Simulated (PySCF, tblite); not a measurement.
Parent: `[F:1][C:2]1=[CH:3][CH2:4][PH:5][CH2:6]1` with C2–C3–C4–P5 -15°, C3–C4–P5–C6 19°, C4–P5–C6–C2 -19°, F1–C2–C6–P5 -167°, C4H6FP.

Computed geometry: GFN2-xTB, gas phase. One conformer each, not checked by frequencies here.

```tsv
coordinate of the parent	value
F1–C2	1.347 Å
C2=C3	1.321 Å
C3–C4	1.496 Å
C4–P5	1.875 Å
P5–C6	1.869 Å
C2–C6	1.495 Å
F1–C2–C3	123.8°
F1–C2–C6	117.2°
C3–C2–C6	119.0°
C2–C3–C4	114.7°
C3–C4–P5	106.2°
C4–P5–C6	91.0°
C2–C6–P5	104.4°
```

Problem. In one relative the bonds that all share with the parent change as follows (parent's numbers): F1–C2 -0.023, C2–C3 +0.003, C3–C4 +0.010, C4–P5 -0.048, P5–C6 -0.051, C2–C6 +0.020 Å. Which is it?
A. `[F:1][C:2]1=[CH:3][CH2:4][P@@H:5](=[S:6])[CH2:7]1` with C2–C3–C4–P5 16°, C3–C4–P5–S6 -149°, C4–P5–C7–C2 21°, F1–C2–C7–P5 165°
B. `[CH3:1][P@@H+:2]1[CH2:3][CH:4]=[C:5]([F:6])[CH2:7]1` (charge +1) with C1–P2–C3–C4 -105°, P2–C3–C4–C5 -10°, C4–C5–C7–P2 9°, C1–P2–C7–C5 106°
C. `[O:1]=[P@H:2]1[CH2:3][CH:4]=[C:5]([F:6])[CH2:7]1` with O1–P2–C3–C4 147°, P2–C3–C4–C5 -16°, C4–C5–C7–P2 15°, O1–P2–C7–C5 -146°

Solution. B. The changes in all of them (Å):

```
            SMILES   F1–C2   C2–C3   C3–C4   C4–P5   P5–C6   C2–C6
FC1=CC[P@@H](=S)C1  -0.005  +0.003   0.000  -0.021  -0.017  +0.001
C[P@@H+]1CC=C(F)C1  -0.023  +0.003  +0.010  -0.048  -0.051  +0.020
 O=[P@H]1CC=C(F)C1  -0.002  +0.003   0.000  -0.033  -0.027  -0.001
```

Atoms are paired thus: FC1=CC[P@@H](=S)C1: F1 = F1, C2 = C2, C3 = C3, C4 = C4, P5 = P5, C6 = C7; C[P@@H+]1CC=C(F)C1: F1 = F6, C2 = C5, C3 = C4, C4 = C3, P5 = P2, C6 = C7; O=[P@H]1CC=C(F)C1: F1 = F6, C2 = C5, C3 = C4, C4 = C3, P5 = P2, C6 = C7.
